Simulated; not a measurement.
Consider the substitution at a C–Si bond: `CC(N)[SiH2]N` + NH₃ → `CC(N)N` + `N[SiH3]`.

Computed with an electronic-structure code on PBE0-D4/def2-TZVP structures; ΔE is electronic, products minus reactants. CCSD(T)/CBS adds triple-zeta CCSD(T) − MP2 to the extrapolated MP2 energy (def2 sets, frozen cores). This one scheme is used for every species. DFT in def2-TZVPP. B3LYP here is the variant with VWN-RPA as its local correlation; programs differ in this. One conformer a species, not always the lowest.

CCSD(T)/CBS gives +9.8 kcal/mol.

Q: Another level gave +8.6 kcal/mol. Which?
A. HF/def2-TZVPP
B. ωB97M-V/def2-TZVPP
C. B3LYP/def2-TZVPP
D. PBE/def2-TZVPP

A: D. PBE 8.6, ωB97M-V 9.7, HF/def2-TZVPP 4.9, B3LYP 7.5 kcal/mol.

Largest T1 diagnostic among the species: 0.010.

The D4 term adds +2.0 kcal/mol with B3LYP and +1.2 kcal/mol with PBE0; it sums over pairs of atoms, weighted by their polarisabilities, and B3LYP, whose exchange is more repulsive, gets the larger term. In def2-TZVPP, CCSD(T) changes the Hartree–Fock value by +4.2 kcal/mol (the triples alone add +0.5 kcal/mol) and MP2 changes it by +5.2 kcal/mol.

CCSD(T)/CBS has its own doubt, a few kJ/mol and more with outer-core shells, so smaller differences from it don't rank the levels.

Wall times of runs on species here (4 to 15 atoms): PBE0-D4/def2-TZVPP single point (4 runs), 0.46 to 3.9 s each; CCSD(T)/def2-TZVPP single point (4 runs), 1.6 s to 12 min each. They ran on 2 to 4 threads of various AMD EPYC, Arm Neoverse and Intel Xeon processors. The hosts were shared, so the times are rough. The program was a development build.
